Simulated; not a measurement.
Input:

Input:
```yaml
crystal:
  periodic: [false, false, false]
  atoms:
    - {symbol: C, position_ang: [-0.99068060, 0.19143410, -0.16200049]}
    - {symbol: S, position_ang: [0.56573450, -0.10931967, 0.09251142]}
    - {symbol: H, position_ang: [-1.32804142, 1.00501434, -0.80207335]}
    - {symbol: H, position_ang: [-1.77962703, -0.40450423, 0.29389360]}
basis:
  gaussian:
    orbitals: def2-TZVPD
hamiltonian:
  xc: {name: BHLYP}
total_charge: -1
magnetization: {spin_polarized: true, initial_magnetization: 1}
```

**Question.** Which total energy does the run end on?

**Answer.** -437.47250 Eh (BHLYP/def2-TZVPD). The basis has 101 functions.

This state (charge -1, doublet) is run at the relaxed geometry of the species with charge 0 and multiplicity 1.
